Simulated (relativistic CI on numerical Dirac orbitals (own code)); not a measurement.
**Line list: Forbidden lines, Ds⁵⁸⁺**

Computed by Dirac-Coulomb-Breit CI, separate exchange-only KLI orbitals for each configuration, model QED, unscaled Slater integrals (own radial code, finite nucleus).

CI space (outside the closed core [Ar] 3d10): 4s2 4p6 4d10 4f6, 4s2 4p6 4d9 4f7, 4s2 4p6 4d10 4f5 5s, 4s2 4p5 4d10 4f7, 4s2 4p6 4d10 4f4 5s2, 4s2 4p6 4d10 4f5 5p, 4s2 4p6 4d10 4f4 5s 5p, 4p6 4d10 4f8, 4s2 4p5 4d10 4f5 5s2. Levels of other configurations are missing.

```csv
λ vac (nm),Lower,Upper,Type,A (s⁻¹),E lower (cm⁻¹),E upper (cm⁻¹)
29.705,4s2 4p6 4d10 4f6 5D_2 [4],4s2 4p6 4d10 4f6 5G_2 [22],M1,3.23e+05,350461,687100
30.321,4s2 4p6 4d10 4f6 3G_4 [6],4s2 4p6 4d10 4f6 3H_4 [32],M1,7.37e+04,404901,734707
30.649,4s2 4p6 4d10 4f6 3H_5 [7],4s2 4p6 4d10 4f6 3H_4 [32],M1,4.01e+05,408430,734707
30.672,4s2 4p6 4d10 4f6 3F_3 [5],4s2 4p6 4d10 4f6 5G_3 [27],M1,1.41e+05,381070,707096
31.591,4s2 4p6 4d10 4f6 3F_3 [5],4s2 4p6 4d10 4f6 3G_4 [25],M1,1.44e+05,381070,697612
31.815,4s2 4p6 4d10 4f6 5D_2 [4],4s2 4p6 4d10 4f6 3F_2 [19],M1,1.95e+05,350461,664777
32.036,4s2 4p6 4d10 4f6 3H_6 [3],4s2 4p6 4d10 4f6 3I_5 [17],M1,3.57e+05,344447,656591
32.269,4s2 4p6 4d10 4f6 3H_5 [7],4s2 4p6 4d10 4f6 5I_6 [31],M1,2.08e+05,408430,718329
32.677,4s2 4p6 4d10 4f6 3F_3 [5],4s2 4p6 4d10 4f6 5G_2 [22],M1,4.58e+05,381070,687100
32.920,4s2 4p6 4d10 4f6 5D_1 [2],4s2 4p6 4d10 4f6 5D_2 [9],M1,1.09e+06,265275,569039
33.091,4s2 4p6 4d10 4f6 3G_4 [6],4s2 4p6 4d10 4f6 5G_3 [27],M1,5.57e+05,404901,707096
33.229,4s2 4p6 4d10 4f6 3H_5 [7],4s2 4p6 4d10 4f6 3I_6 [28],M1,1.84e+05,408430,709374
33.366,4s2 4p6 4d10 4f6 3G_4 [6],4s2 4p6 4d10 4f6 3H_5 [26],M1,2.91e+05,404901,704610
33.585,4s2 4p6 4d10 4f6 3F_3 [5],4s2 4p6 4d10 4f6 3F_3 [20],M1,1.86e+05,381070,678826
33.644,4s2 4p6 4d10 4f6 3H_6 [3],4s2 4p6 4d10 4f6 3I_5 [15],M1,9.82e+04,344447,641674
33.977,4s2 4p6 4d10 4f6 5D_1 [2],4s2 4p6 4d10 4f6 7F_0 [8],M1,1.64e+06,265275,559596
34.859,4s2 4p6 4d10 4f6 3H_6 [3],4s2 4p6 4d10 4f6 3K_7 [12],M1,4.41e+05,344447,631314
35.225,4s2 4p6 4d10 4f6 5D_2 [4],4s2 4p6 4d10 4f6 7F_1 [13],M1,7.21e+05,350461,634346
35.248,4s2 4p6 4d10 4f6 3F_3 [5],4s2 4p6 4d10 4f6 3F_2 [19],M1,1.37e+05,381070,664777
36.177,4s2 4p6 4d10 4f6 3G_4 [6],4s2 4p6 4d10 4f6 5H_4 [21],M1,1.16e+05,404901,681316
37.697,4s2 4p6 4d10 4f6 3P_0 [1],4s2 4p6 4d10 4f6 5D_1 [2],M1,6.67e+05,0,265275
38.378,4s2 4p6 4d10 4f6 5D_2 [4],4s2 4p6 4d10 4f6 7F_3 [11],M1,3.98e+05,350461,611027
38.827,4s2 4p6 4d10 4f6 3H_6 [3],4s2 4p6 4d10 4f6 5G_6 [10],M1,6.12e+05,344447,601999
39.225,4s2 4p6 4d10 4f6 3F_3 [5],4s2 4p6 4d10 4f6 7F_4 [14],M1,2.09e+05,381070,636010
40.296,4s2 4p6 4d10 4f6 3H_5 [7],4s2 4p6 4d10 4f6 3I_5 [17],M1,1.75e+05,408430,656591
42.235,4s2 4p6 4d10 4f6 3G_4 [6],4s2 4p6 4d10 4f6 3I_5 [15],M1,9.25e+04,404901,641674
42.874,4s2 4p6 4d10 4f6 3H_5 [7],4s2 4p6 4d10 4f6 3I_5 [15],M1,2.75e+05,408430,641674
43.270,4s2 4p6 4d10 4f6 3G_4 [6],4s2 4p6 4d10 4f6 7F_4 [14],M1,2.48e+05,404901,636010
43.486,4s2 4p6 4d10 4f6 3F_3 [5],4s2 4p6 4d10 4f6 7F_3 [11],M1,1.86e+05,381070,611027
45.750,4s2 4p6 4d10 4f6 5D_2 [4],4s2 4p6 4d10 4f6 5D_2 [9],M1,8.59e+04,350461,569039
```

Terms are leading LS components. Brackets give the number of a level in order of energy, since labels repeat. The list gives strong lines, with weight on those to low levels, among the lowest 400 of 9685 levels, so that lines to higher ones, which can be the strongest, are missing. Levels whose partners in the same complex of configurations lie outside the list can be far off, and so can their lines. Rates are taken at the computed energies, electric ones in the length gauge.

At this charge energies of transitions that change n are usually good to better than 1 %, and those within a shell (Δn = 0) to a few per cent.

LS names give the leading component of a level, which can be under half, so a name can repeat, a term be missing and a line seem to break the LS rules.

Timing: the calculation behind this took 15 s of wall time on one thread (processor not recorded).
